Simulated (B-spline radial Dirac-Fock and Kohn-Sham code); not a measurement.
Mt⁴⁺: photoemission with 1340 eV photons

System: the Mt⁴⁺ ion, configuration [Rn] 5f14 6d5 (predicted ground configuration).

Level of theory: the independent-particle Dirac-Slater model, thresholds from Dirac-Fock; a B-spline atomic structure program. The asymmetry parameter β is from the dipole term alone. Kinetic energies are from the vacuum level. Open shells are spread statistically over j, without multiplet splitting.

The last column is dσ/dΩ = σ/(4π) · [1 − (β/2) P₂(cos θ)] at θ = 90° from the beam of unpolarised light.

| subshell | electrons | binding (eV) | kinetic (eV) | σ (kb) | β | dσ/dΩ (kb/sr) |
| --- | --- | --- | --- | --- | --- | --- |
| N6 (4f5/2) | 6 | 956.6 | 383.4 | 869 | 0.41 | 76.3 |
| N7 (4f7/2) | 8 | 927.0 | 413.0 | ? | ? | ? |
| O1 (5s) | 2 | 746.8 | 593.2 | 14.1 | 0.35 | 1.22 |
| O2 (5p1/2) | 2 | 641.3 | 698.7 | 8.47 | 0.06 | 0.684 |
| O3 (5p3/2) | 4 | 468.3 | 871.7 | 58.1 | 0.61 | 5.33 |
| O4 (5d3/2) | 4 | 313.4 | 1026.6 | 62.2 | 0.43 | 5.48 |
| O5 (5d5/2) | 6 | 288.1 | 1051.9 | 98.8 | 1.00 | 9.84 |
| O6 (5f5/2) | 6 | 105.2 | 1234.8 | 106 | 0.92 | 10.4 |
| O7 (5f7/2) | 8 | 100.4 | 1239.6 | 135 | 0.97 | 13.4 |
| P1 (6s) | 2 | 169.4 | 1170.6 | 3.91 | 0.66 | 0.363 |
| P2 (6p1/2) | 2 | 131.2 | 1208.8 | 2.25 | 0.42 | 0.198 |
| P3 (6p3/2) | 4 | 95.66 | 1244.3 | 11.7 | 0.82 | 1.12 |
| P4 (6d3/2) | 2 | 52.50 | 1287.5 | 4.19 | 0.61 | 0.384 |
| P5 (6d5/2) | 3 | 49.89 | 1290.1 | 6.31 | 1.14 | 0.645 |

**Question.** What are σ and β for N7 (4f7/2)?

**Answer.** σ = 1130 kb, the largest of all subshells and 45 % of the total, and β = 0.47, which gives dσ/dΩ = 100 kb/sr.

Run: 6.6 s of CPU time on 1 thread of Neoverse-V2 (shared host), peak memory 0.49 GiB.

Values without a named source are computed, but for edge energies of neutral atoms, which are taken from tables.
